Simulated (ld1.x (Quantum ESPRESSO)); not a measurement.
Scattering properties, TM potential for Nb

* Element: Nb (Z = 41)
* Generator: ld1.x (Quantum ESPRESSO) 7.5
* Type: norm-conserving Troullier–Martins (Kleinman–Bylander form)
* Functional: BLYP
* Relativity: fully relativistic
* Frozen core: [Kr]
* Valence charge: 5
* Reference configuration: 4d5 5s0 5p0
* Partial waves: 5s (bound, empty): rc 2.60 bohr; 5p (bound, empty): rc 3.80 bohr; 4d (bound): rc 1.50 bohr
* Local potential: all-electron potential smoothed inside 3.10 bohr (lloc = -2)
* Core correction: Bessel-smoothed model core inside 0.70 bohr

Open shells are filled in proportion to 2j + 1 (rel_dist='average').

The phase is arctan(r·u′/u) with u = r·R(r), unwrapped; energies in Ry, scanned from -2 to 5 Ry. A pole is an energy at which the radial function vanishes at the test radius. The pseudo phase is shifted by a multiple of π to meet the all-electron one at the reference energy, and phase errors are pseudo minus all-electron; the curves can meet again beyond the range given. Levels narrower than the energy grid can be missing from the lists of poles.

**Question.** For each channel, where are the poles, and over which energies does the pseudopotential scatter like the atom?

**Answer.**

| channel | radius (bohr) | reference energy (Ry) | poles, all-electron | poles, pseudo | unbroken range about the reference energy with phases within 0.05 rad | phase error 1 Ry above the reference energy (rad) |
| --- | --- | --- | --- | --- | --- | --- |
| s | 4.08 | -0.26 | 0.29, 3.59 | 0.28, 1.85, 4.36 | below 0.8 | -0.031 |
| p1/2 | 4.08 | -0.07 | 0.85, 4.29 | 0.78, 2.71 | below 1.1 | -0.031 |
| p3/2 | 4.08 | -0.06 | 0.90, 4.38 | 0.81, 2.67 | below 1.1 | -0.036 |
| d3/2 | 4.08 | -0.14 | -0.03, 2.10 | -0.03, 2.32 | below 0.6 | +0.246 |
| d5/2 | 4.08 | -0.13 | -0.02, 2.12 | -0.02, 2.33 | below 0.6 | +0.245 |

Phases in the d3/2 channel:

```json
{"E (Ry)": "-2.00", "all-electron": "1.399", "pseudo": "1.399"}
{"E (Ry)": "-1.52", "all-electron": "1.373", "pseudo": "1.373"}
{"E (Ry)": "-1.04", "all-electron": "1.331", "pseudo": "1.331"}
{"E (Ry)": "-0.56", "all-electron": "1.226", "pseudo": "1.227"}
{"E (Ry)": "-0.08", "all-electron": "-1.441", "pseudo": "-1.440"}
{"E (Ry)": "0.40", "all-electron": "-1.967", "pseudo": "-1.950"}
{"E (Ry)": "0.88", "all-electron": "-3.297", "pseudo": "-3.036"}
{"E (Ry)": "1.36", "all-electron": "-4.468", "pseudo": "-4.402"}
{"E (Ry)": "1.84", "all-electron": "-4.658", "pseudo": "-4.622"}
{"E (Ry)": "2.32", "all-electron": "-4.751", "pseudo": "-4.713"}
{"E (Ry)": "2.80", "all-electron": "-4.839", "pseudo": "-4.779"}
{"E (Ry)": "3.28", "all-electron": "-5.016", "pseudo": "-4.858"}
{"E (Ry)": "3.76", "all-electron": "-6.392", "pseudo": "-5.024"}
{"E (Ry)": "4.24", "all-electron": "-7.589", "pseudo": "-6.107"}
{"E (Ry)": "4.72", "all-electron": "-7.744", "pseudo": "-7.521"}
```

The calculation behind this took 2.7 s of wall time on one thread (processor not recorded).
